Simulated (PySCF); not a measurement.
Screening by computed properties: pick the candidate that meets the target.

All species are isolated and taken at one optimised geometry, non-relativistic unless stated; the electronic structure was computed with PySCF and density fitting.

Question: Wanted: lowest triplet excitation (Tamm–Dancoff) between 4 eV and 5.06 eV (TDA wB97X-D/def2-SVPD) and HOMO–LUMO gap above 8.7 eV (wB97X-D/def2-SVPD), at GFN2-xTB geometries. Which candidate meets both?
A. `C#C[C@]1(F)CC[SiH2]1`
B. `C[Si]1(F)C=CC=C1`
C. `C#C[Si@@H]1CC[C@@H]1F`
D. `C#C[C@@H]1C[SiH2][C@H]1F`
E. `C[Si@H]1C=CC(F)=C1`

Answer: C. Computed values:
```csv
species,lowest triplet excitation (Tamm–Dancoff),HOMO–LUMO gap
C[Si]1(F)C=CC=C1,2.53 eV,8.57 eV
C[Si@H]1C=CC(F)=C1,2.82 eV,8.83 eV
C#C[Si@@H]1CC[C@@H]1F,5.01 eV,10.67 eV
C#C[C@]1(F)CC[SiH2]1,5.12 eV,10.51 eV
C#C[C@@H]1C[SiH2][C@H]1F,5.52 eV,10.89 eV
```

Question: Wanted: electronic spatial extent ⟨r²⟩ about the centre of nuclear charge between 870 bohr² and 900 bohr² (wB97X-D/def2-SVPD) and lowest singlet excitation below 6.2 eV (TDDFT wB97X-D/def2-SVPD), at GFN2-xTB geometries. Which candidate meets both?
A. `C#C[C@]1(F)CC[SiH2]1`
B. `C#C[Si@@H]1CC[C@@H]1F`
C. `C[Si]1(C=CC=C1)F`
D. `C#C[C@@H]1C[SiH2][C@H]1F`

Answer: A. Computed values:
| species | electronic spatial extent ⟨r²⟩ about the centre of nuclear charge | lowest singlet excitation |
| --- | --- | --- |
| C[Si]1(C=CC=C1)F | 858 bohr² | 4.13 eV |
| C#C[C@]1(F)CC[SiH2]1 | 875 bohr² | 5.61 eV |
| C#C[Si@@H]1CC[C@@H]1F | 944 bohr² | 5.94 eV |
| C#C[C@@H]1C[SiH2][C@H]1F | 966 bohr² | 6.44 eV |

Cost: 5 timed runs behind this (TDDFT wB97X-D/def2-SVPD; inputs of 14 atoms) took 40 to 70 s of wall time each (median 61 s), on one thread of Arm Neoverse N1 or Arm Neoverse V1. The hosts were shared, so the times are rough.
